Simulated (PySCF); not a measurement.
## Unknown compound

The spectra below were simulated for a compound C2H12N2OSi3.

¹H NMR (400 MHz, computed): δ 5.61 (m, 1H), 5.49 (m, 1H), 5.21 (s, 3H), 3.22 (m, 1H), 2.99 (m, 1H), 2.72 (s, 3H), 0.55 (br s, 2H).

¹³C{¹H} NMR (computed): δ 63.6 (CH2), 41.7 (CH3).

[PySCF: GFN2-xTB geometry; NMR shieldings at PBE0/pcSseg-1/GIAO; non-relativistic; no solvent; one computed conformer; equivalent nuclei averaged]

References, each an isolated molecule treated in the same way: ¹H (σ = 31.72 ppm), ¹³C (σ = 186.93 ppm) vs TMS.

Choose the structure that fits.
A. CN1C[Si@](N)(O[SiH3])[SiH2]1
B. CN([SiH3])C(=O)[Si@H](N)[SiH3]
C. CN(C=O)[SiH2]N([SiH3])[SiH3]

## Answers

A. 

1. Rings plus π bonds: 1 (1 ring in the answer).
2. 2 carbon signals for 2 carbons: no two carbons are equivalent.
3. Carbon types of the structure: 1 × CH2, 1 × CH3, leaving 7 H on heteroatoms.
4. δC 63.6: sp3 CH2 bonded to N and Si; pulled downfield by the heteroatom.
5. δC 41.7: methyl carbon bonded to N; pulled downfield by the heteroatom.
6. δH 3.22, 2.99: hydrogen on an sp3 CH2 bonded to N and Si; its carbon carries N, an electronegative neighbour.
7. δH 2.72: hydrogen on a methyl carbon bonded to N; its carbon carries N, an electronegative neighbour.
8. δH 0.55: hydrogen on a nitrogen bonded to Si; exchangeable; this is the value without hydrogen bonding to other molecules.

The others: CN([SiH3])C(=O)[Si@H](N)[SiH3] would give 4 signals for carbon-bound and other non-exchanging H, not 6; CN(C=O)[SiH2]N([SiH3])[SiH3] would give 4 signals for carbon-bound and other non-exchanging H, not 6.

Exchangeable OH/NH protons stand at their gas-phase positions; hydrogen bonding in a real sample shifts them, mostly to higher δ. Shifts are as computed. Against solution values, carbons near 30 ppm lie about +3 ppm off and those near 130 ppm about +5 ppm. Of 1211 compounds with measured shifts, 218 miss one by over three times the rms of a fit or turn the order of signals round; such compounds aren't used in these exercises. No couplings were computed; multiplicities are counted from neighbouring protons, with m where these are inequivalent, close in shift, in a saturated or five-membered ring or joined by F or P, and br s for small geminal =CH2 splittings.

Timing: 3 timed runs behind this (PBE0/pcSseg-1 NMR shielding; inputs of 20 atoms) took 57 s to 2.6 min of wall time each, on one thread of various Arm Neoverse and Intel Xeon processors. The hosts were shared, so the times are rough.
